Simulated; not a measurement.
A set of 12 reactions (ligand exchange), with CCSD(T)/CBS values in kJ/mol:

```json
{"reaction": "`C[SiH](F)[SiH2]N` + `[OH][AlH2]` → `C[SiH](F)[O][AlH2]` + `N[SiH3]`", "ΔE": "-155.9"}
{"reaction": "`[CH3][Zr]([F])([F])[F]` + `CC(C)N` → `CC(C)[NH][Zr]([F])([F])[F]` + CH₄", "ΔE": "-121.9"}
{"reaction": "`C=CSC[SiH3]` + `CC(=N)Cl` → `C/C(Cl)=N\\[SiH3]` + `C=CSC`", "ΔE": "-36.1"}
{"reaction": "`FB(Cl)C[SiH3]` + `C[SeH]` → `C[Se]B(F)Cl` + `C[SiH3]`", "ΔE": "-44.7"}
{"reaction": "`B[SiH](F)CC` + `[NH2][GeH3]` → `B[NH][GeH3]` + `CC[SiH2]F`", "ΔE": "-176.3"}
{"reaction": "`C#[C][Hf]([Cl])([Cl])[Cl]` + `CCNC` → `CC[N](C)[Hf]([Cl])([Cl])[Cl]` + `C#C`", "ΔE": "-58.2"}
{"reaction": "`C#[C][Sn]([Cl])([Cl])[Cl]` + HBr → `[Cl][Sn]([Cl])([Cl])[Br]` + `C#C`", "ΔE": "-83.0"}
{"reaction": "`CB(C)C[SiH3]` + CH₃NH₂ → `CNB(C)C` + `C[SiH3]`", "ΔE": "-119.3"}
{"reaction": "`C=C([SiH3])[SeH]` + H₂Se → `[SeH][SeH]` + `C=C[SiH3]`", "ΔE": "-29.9"}
{"reaction": "`CB(N)[SiH2]Cl` + `N[SiH](O)O` → `O[SiH](O)N[SiH2]Cl` + `CBN`", "ΔE": "-87.7"}
{"reaction": "`CO[SiH2][Se]C` + `CO[SiH2]S` → `CO[SiH2]S[SiH2]OC` + `C[SeH]`", "ΔE": "-2.4"}
{"reaction": "`C[SiH2][GeH3]` + `OC#C[SiH3]` → `[SiH3]C#C[O][GeH3]` + `C[SiH3]`", "ΔE": "-24.7"}
```

Isolated molecules relaxed with PBE0-D4/def2-TZVP; ΔE leaves out vibrations. CBS: MP2 limit from def2 TZ/QZ plus the TZ coupled-cluster correction, frozen cores. This one scheme is used for every species. DFT in def2-TZVPP. B3LYP here is the variant with VWN-RPA as its local correlation; programs differ in this. def2 core potentials past Kr. For Br, Ge, Hf, Se, Sn, Zr outer-core shells are correlated without core-valence functions, which leaves a few kJ/mol of doubt a bond. Scalar relativity is left out up to krypton. Each species was taken in one conformer, which may not be the lowest.

(1) Give the mean, mean absolute and largest difference (level minus CCSD(T)/CBS, kJ/mol) for: PBE-D4, r2SCAN-D4, PBE0-D4, B2PLYP, PBE, PBE0, B3LYP, HF/def2-TZVPP, MP2/def2-TZVPP, SCS-MP2/def2-TZVPP, HF/def2-QZVPP, SCS-MP2/def2-QZVPP, HF/CBS(def2), MP2/CBS(def2). (Estimate.)

The largest T1 diagnostic in the set is 0.017, for `[CH3][Zr]([F])([F])[F]` (customary mark 0.02).

CCSD(T)/CBS is a level of theory with its own doubt, and the functionals carry their triple-zeta basis error, so these figures describe this set and don't rank the functionals.

## Answers

(1) The program gave:
```csv
level,mean,mean absolute,largest
PBE-D4,5.2,7.0,28.9
r2SCAN-D4,0.0,2.4,6.1
PBE0-D4,3.5,5.3,17.3
B2PLYP,-2.2,4.3,-9.1
PBE,6.3,9.1,26.8
PBE0,4.6,7.1,15.3
B3LYP,-0.5,6.9,18.0
HF/def2-TZVPP,-4.8,13.4,-30.7
MP2/def2-TZVPP,-3.1,6.6,10.8
SCS-MP2/def2-TZVPP,-3.2,6.0,-16.2
HF/def2-QZVPP,-5.4,14.3,-33.1
SCS-MP2/def2-QZVPP,-3.4,4.6,-14.3
HF/CBS(def2),-5.4,14.5,-33.4
MP2/CBS(def2),-3.4,4.3,-7.0
```

Wall-clock times of runs on species here (2 to 17 atoms): PBE-D4/def2-TZVPP single point (44 runs), 0.3 to 7.1 s each on 2 to 4 threads, plus one NVIDIA H100 GPU for 5 of the runs; r2SCAN-D4/def2-TZVPP single point (44 runs), 0.6 to 9.6 s each on 2 to 4 threads, plus one NVIDIA H100 GPU for 5 of the runs; PBE0-D4/def2-TZVP relaxation (44 runs), 0.85 s to 2.8 min each on 2 to 4 threads, plus one NVIDIA H100 GPU for 7 of the runs; PBE0-D4/def2-TZVP vibrational analysis (33 runs), 1.7 s to 4.9 min each on 2 to 4 threads, plus one NVIDIA H100 GPU for 3 of the runs. They ran on various AMD EPYC, Arm Neoverse and Intel Xeon processors (where recorded). Some hosts and some GPUs were shared, and the program was a development build.
